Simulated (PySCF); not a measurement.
C$_{2}$H$_{6}$B, charge +1, singlet, at a GFN2-xTB geometry (a state made from the parent by changing its charge), with bond 6-1 at 2.0 times its length; BLYP/6-31G (PySCF).

The PySCF input:
```python
from pyscf import gto, scf, dft

mol = gto.M(
    atom='''
C     1.466451   -0.103800    0.026186
B     0.000000    0.000000   -0.000000
C    -1.466451    0.103800   -0.026186
H     1.842185   -0.954529   -0.554860
H     1.962208    0.784280   -0.383778
H     2.263386   -0.358282    2.053564
H    -1.958855   -0.698401    0.536436
H    -1.877252    0.056299   -1.041823
H    -1.833204    1.043393    0.404150
''',
    basis='6-31g',
    charge=1,
    spin=0,
    verbose=4,
)

mf = dft.RKS(mol)
mf.xc = 'blyp'
mf.diis_space = 4
mf.kernel()
```

It wrote (shortened):

```
PySCF version 2.14.0

[INPUT] verbose = 4
[INPUT] num. atoms = 9
[INPUT] num. electrons = 22
[INPUT] charge = 1
[INPUT] spin (= nelec alpha-beta = 2S) = 0
[INPUT] symmetry False subgroup None
[INPUT] Mole.unit = angstrom
[INPUT] Symbol           X                Y                Z      unit          X                Y                Z       unit  Magmom
[INPUT]  1 C      1.466451000000  -0.103800000000   0.026186000000 AA    2.771190765095  -0.196153571730   0.049484368298 Bohr   0.0
[INPUT]  2 B      0.000000000000   0.000000000000   0.000000000000 AA    0.000000000000   0.000000000000   0.000000000000 Bohr   0.0
[INPUT]  3 C     -1.466451000000   0.103800000000  -0.026186000000 AA   -2.771190765095   0.196153571730  -0.049484368298 Bohr   0.0
[INPUT]  4 H      1.842185000000  -0.954529000000  -0.554860000000 AA    3.481225120782  -1.803798387955  -1.048533437476 Bohr   0.0
[INPUT]  5 H      1.962208000000   0.784280000000  -0.383778000000 AA    3.708035719431   1.482074404974  -0.725235312633 Bohr   0.0
[INPUT]  6 H      2.263386000000  -0.358282000000   2.053564000000 AA    4.277179654175  -0.677054855361   3.880673539266 Bohr   0.0
[INPUT]  7 H     -1.958855000000  -0.698401000000   0.536436000000 AA   -3.701699467735  -1.319786615122   1.013717123357 Bohr   0.0
[INPUT]  8 H     -1.877252000000   0.056299000000  -1.041823000000 AA   -3.547492146792   0.106389691087  -1.968760140273 Bohr   0.0
[INPUT]  9 H     -1.833204000000   1.043393000000   0.404150000000 AA   -3.464253490457   1.971727010288   0.763732813243 Bohr   0.0

nuclear repulsion = 58.9927499919384
number of shells = 27
number of NR pGTOs = 90
number of NR cGTOs = 39
basis = 6-31g
ecp = {}

******** <class 'pyscf.dft.rks.RKS'> ********
method = RKS
initial guess = minao
damping factor = 0
level_shift factor = 0
DIIS = <class 'pyscf.scf.diis.CDIIS'>
diis_start_cycle = 1
diis_space = 4
diis_damp = 0
SCF conv_tol = 1e-09
SCF conv_tol_grad = None
SCF max_cycles = 50
direct_scf = True
direct_scf_tol = 1e-13
XC library pyscf.dft.libxc version 7.1.2
    S. Lehtola, C. Steigemann, M. J. T. Oliveira, and M. A. L. Marques,  SoftwareX 7, 1–5 (2018)
XC functionals = blyp
    A. D. Becke,  Phys. Rev. A 38, 3098 (1988)
    C. Lee, W. Yang, and R. G. Parr,  Phys. Rev. B 37, 785 (1988)
    B. Miehlich, A. Savin, H. Stoll, and H. Preuss,  Chem. Phys. Lett. 157, 200 (1989)
radial grids:
    Treutler-Ahlrichs [JCP 102, 346 (1995); DOI:10.1063/1.469408] (M4) radial grids

becke partition: Becke, JCP 88, 2547 (1988); DOI:10.1063/1.454033
pruning grids: <function nwchem_prune>
grids dens level: 3
symmetrized grids: False
atomic radii adjust function: <function treutler_atomic_radii_adjust>
small_rho_cutoff = 0
Set gradient conv threshold to 3.16228e-05
Initial guess from minao.
tot grids = 101136
init E= -104.382721272902
  HOMO = -0.292022587289594  LUMO = -0.167131690572246  gap/eV = 3.39845
cycle= 1 E= -104.059561182781  delta_E= 0.323  |g|= 0.544  |ddm|= 2.56
  HOMO = -0.472671881909388  LUMO = -0.334570449033933  gap/eV = 3.75793
cycle= 2 E= -103.616759356251  delta_E= 0.443  |g|= 1.01  |ddm|=  1.5
  HOMO = -0.479937997660692  LUMO = -0.346161221398023  gap/eV = 3.64025
cycle= 3 E= -104.078217899724  delta_E= -0.461  |g|= 0.343  |ddm|= 1.44
  HOMO = -0.470282675577572  LUMO = -0.36121637664785  gap/eV = 2.96785
cycle= 4 E= -104.157957929772  delta_E= -0.0797  |g|= 0.0555  |ddm|= 0.43
  HOMO = -0.482571148281831  LUMO = -0.378398365668647  gap/eV = 2.83469
cycle= 5 E= -104.1584197947  delta_E= -0.000462  |g|= 0.047  |ddm|= 0.152
  HOMO = -0.476815187040596  LUMO = -0.372034525989974  gap/eV = 2.85123
cycle= 6 E= -104.160104783714  delta_E= -0.00168  |g|= 0.0062  |ddm|= 0.0781
  HOMO = -0.477323431996539  LUMO = -0.372489388549881  gap/eV = 2.85268
cycle= 7 E= -104.160123587077  delta_E= -1.88e-05  |g|= 0.0035  |ddm|= 0.0113
  HOMO = -0.477654199594195  LUMO = -0.372872814743838  gap/eV = 2.85125
cycle= 8 E= -104.160127493259  delta_E= -3.91e-06  |g|= 0.00138  |ddm|= 0.00429
  HOMO = -0.477458731942611  LUMO = -0.372703182863833  gap/eV = 2.85054
cycle= 9 E= -104.160128041271  delta_E= -5.48e-07  |g|= 0.000267  |ddm|= 0.0013
  HOMO = -0.477487379516593  LUMO = -0.372749906627177  gap/eV = 2.85005
cycle= 10 E= -104.1601279817  delta_E= 5.96e-08  |g|= 0.000434  |ddm|= 0.000694
  HOMO = -0.477464364312779  LUMO = -0.372708855479428  gap/eV = 2.85054
cycle= 11 E= -104.160128022882  delta_E= -4.12e-08  |g|= 0.000259  |ddm|= 0.000732
  HOMO = -0.477474069075749  LUMO = -0.372721992222397  gap/eV = 2.85045
cycle= 12 E= -104.160128062965  delta_E= -4.01e-08  |g|= 6.09e-05  |ddm|= 0.000373
  HOMO = -0.477477490593338  LUMO = -0.372726663620436  gap/eV = 2.85042
cycle= 13 E= -104.160128064281  delta_E= -1.32e-09  |g|= 2.17e-05  |ddm|= 6.93e-05
  HOMO = -0.477471888238014  LUMO = -0.372720594649439  gap/eV = 2.85043
cycle= 14 E= -104.160128064509  delta_E= -2.27e-10  |g|= 1.42e-05  |ddm|= 5.64e-05
  HOMO = -0.477476578244089  LUMO = -0.372726065866019  gap/eV = 2.85041
Extra cycle  E= -104.160128062967  delta_E= 1.54e-09  |g|= 5.07e-05  |ddm|= 8.74e-05
converged SCF energy = -104.160128062967
```
